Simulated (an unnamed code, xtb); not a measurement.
One start, two levels: Ti(OH)4, ligands placed rigidly round Ti1: seesaw.

```xyz
9

Ti     0.5005    -0.1952    -0.0550
O      1.0330     0.9336     1.1332
H      0.8472     1.2662     2.0128
O     -0.0332    -1.3266    -1.2459
H     -0.8473    -1.8372    -1.2869
O      0.4086     1.0859    -1.2309
H      0.0118     0.9884    -2.1024
O     -0.8846    -0.5757     0.9273
H     -1.0360    -0.3392     1.8476
```
Charge 0, spin multiplicity 3.

With GFN2-xTB as run in xtb 6.7.1 the first stationary point (minimum) lies 25.8 kcal/mol below the start; the intended bonds are there, in a shape that is four-coordinate with largest angles of 140° and 140°; point group C2.

**Question.** What does PBE0/def2-TZVP, unrestricted in the unnamed code give from the same start?

**Answer.** The same connectivity: the first stationary point (minimum) lies 75.1 kcal/mol below the start; the intended bonds are there, in a shape that is four-coordinate with largest angles of 124° and 115°; point group C1.
Bonds (Å): Ti1–O2 1.799, Ti1–O4 2.017, Ti1–O6 1.807, Ti1–O8 2.019, O2–H3 0.952, O4–H5 0.964, O6–H7 0.953, O8–H9 0.964; angles (°): O2–Ti1–O4 115.2, O2–Ti1–O6 124.0, O2–Ti1–O8 113.1, O4–Ti1–O6 111.4, O4–Ti1–O8 63.8, O6–Ti1–O8 114.2, Ti1–O2–H3 166.4, Ti1–O4–H5 116.2, Ti1–O6–H7 155.2, Ti1–O8–H9 116.8. The multiplicity was held at 3; other spin states were not computed. Ti(OH)4 is a d0 Ti(IV) compound with a closed-shell singlet ground state, so this triplet is an excited state (oxygen-to-titanium charge transfer), and its shape is not the near-tetrahedral one of the ground state.
GFN2-xTB: This xTB method has no spin polarisation; the multiplicity only sets the occupations.
PBE0: <S²> = 2.01. Bonds are judged by distance (1.2 times the sum of covalent radii, 1.32 for bridging hydrogen, 1.5 where pieces are held stiffly; atoms across a flat four-ring of two O, N, S or halogen bridges, and doubly bridged s-block atoms, are not joined).
